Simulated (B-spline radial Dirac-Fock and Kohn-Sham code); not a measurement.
## X-ray scattering factor of Md⁹⁸⁺

System: Md⁹⁸⁺ in the configuration [He] 2s1.

Input of the calculation (task.json; shells as n, l, electrons):

```json
{"items": [{
  "Z": 101,
  "q": 98,
  "cfg": [[1, 0, 2], [2, 0, 1]],
  "A": 258,
  "rrms": 5.8921,
  "do": ["scatter"],
  "s": [0.0, 0.05, 0.1, 0.15, 0.2, 0.25, 0.3, 0.35, 0.4, 0.45, 0.5, 0.6, 0.7, 0.8, 0.9, 1.0, 1.1, 1.2, 1.4, 1.6, 1.8, 2.0, 2.5, 3.0, 3.5, 4.0, 5.0, 6.0],
  "pz": [0, 0.1, 0.2, 0.3, 0.4, 0.5, 0.6, 0.8, 1.0, 1.2, 1.4, 1.6, 1.8, 2.0, 2.5, 3.0, 4.0, 5.0, 7.0, 10.0, 15.0, 20.0, 30.0, 40.0, 60.0, 100.0],
  "hv_scatter": [2000, 8047.8, 10000, 20000, 50000, 100000, 200000, 1000000]
}]}
```

Command: `python xray_run.py task.json out`

Level of theory: configuration-average Dirac-Fock orbitals; an atomic code on a B-spline grid. f₀ is the Fourier transform of the spherical electron density, S the Waller-Hartree incoherent function, and s = sin θ/λ.

| s (Å⁻¹) | f₀ | S |
| --- | --- | --- |
| 0 | 3.000 | 0.000 |
| 0.05 | 3.000 | 0.000 |
| 0.1 | 3.000 | 0.000 |
| 0.15 | 2.999 | 0.001 |
| 0.2 | 2.999 | 0.002 |
| 0.25 | 2.999 | 0.003 |
| 0.3 | 2.998 | 0.004 |
| 0.35 | 2.997 | 0.006 |
| 0.4 | 2.996 | 0.007 |
| 0.45 | 2.995 | 0.009 |
| 0.5 | 2.994 | 0.011 |
| 0.6 | 2.992 | 0.016 |
| 0.7 | 2.989 | 0.022 |
| 0.8 | 2.986 | 0.029 |
| 0.9 | 2.982 | 0.036 |
| 1 | 2.978 | 0.044 |
| 1.1 | 2.973 | 0.053 |
| 1.2 | 2.968 | 0.063 |
| 1.4 | 2.957 | 0.085 |
| 1.6 | 2.944 | 0.110 |
| 1.8 | 2.929 | 0.138 |
| 2 | 2.913 | 0.168 |
| 2.5 | 2.867 | 0.253 |
| 3 | 2.813 | 0.347 |
| 3.5 | 2.753 | 0.448 |
| 4 | 2.687 | 0.552 |
| 5 | 2.546 | 0.755 |
| 6 | 2.401 | 0.939 |

f₀ starts at the number of electrons, 3. The sum of ⟨r²⟩ over the electrons is 0.003062 bohr².
